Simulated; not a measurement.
Fm2+, configuration [Rn] 5f12.

All-electron calculation, Dirac Kohn-Sham, Wu-Cohen GGA, spin-unpolarised, spherical densities, finite nucleus; open shells fill j = l - 1/2 first; Fermi nuclear charge, rms radius 5.89 fm (estimated from 0.836 A^(1/3) + 0.57 fm). Program: a radial shooting solver on a logarithmic mesh with Libxc functionals.

Energy parts (hartree):
part                       energy
total                 -34878.5113
kinetic                44884.6741
electron-nucleus      -92012.9500
Hartree                12808.3545
exchange-correlation    -558.5899

Orbitals (lengths in bohr, moments of r in powers of bohr; <r^-3> diverges for s and p1/2; r(90%) holds 90 % of the orbital's charge):
orbital  occ.  eigenvalue (hartree)  r(90%)  <r^-3>      <r>   <1/r>
1s1/2       2             -5223.575  0.0225       -  0.01201   143.4
2s1/2       2             -1008.320  0.0789       -  0.04949   37.02
2p1/2       2             -976.8393  0.0677       -  0.03950   37.10
2p3/2       4             -761.9850  0.0828   48060  0.05089   25.12
3s1/2       2             -261.4466   0.192       -   0.1294   13.32
3p1/2       2             -246.6685   0.184       -   0.1208   13.26
3p3/2       4             -196.0944   0.212   12370   0.1412   10.07
3d3/2       4             -172.7414   0.188    2221   0.1211   9.977
3d5/2       6             -163.0225   0.196    1620   0.1270   9.396
4s1/2       2             -70.04095   0.400       -   0.2792   5.716
4p1/2       2             -63.13099   0.400       -   0.2760   5.614
4p3/2       4             -49.40177   0.454    3419   0.3148   4.524
4d3/2       4             -38.46414   0.456   586.6   0.3084   4.351
4d5/2       6             -36.02659   0.471   414.9   0.3195   4.146
4f5/2       6             -21.61141   0.464   107.6   0.3022   3.908
4f7/2       8             -20.93445   0.472   99.49   0.3075   3.831
5s1/2       2             -16.45681   0.800       -   0.5675   2.596
5p1/2       2             -13.59364   0.830       -   0.5842   2.486
5p3/2       4             -10.03536   0.946   880.0   0.6659   2.067
5d3/2       4              -5.83847    1.06   129.3   0.7282   1.847
5d5/2       6              -5.31279    1.10   89.58   0.7563   1.764
6s1/2       2              -2.72559    1.79       -    1.257   1.073
6p1/2       2              -1.87707    2.02       -    1.400  0.9510
6p3/2       4              -1.33666    2.43   122.7    1.675  0.7684
5f5/2       6              -0.75380    1.76   12.16    1.093   1.232
5f7/2       6              -0.68158    1.84   10.78    1.135   1.190
7s1/2       0              -0.57264    4.62       -    3.227  0.3901
6d3/2       0              -0.49535    3.93   7.613    2.563  0.4938
6d5/2       0              -0.46569    4.14   4.949    2.706  0.4651

The highest occupied level is 5f7/2 at -18.547 eV. The density falls to 0.001 e/bohr^3 at r = 3.52 bohr. The electron density at the nucleus is 1.216e+07 e/bohr^3.

Time and hardware: the run behind this took 0.24 s of wall time on one thread (processor not recorded).
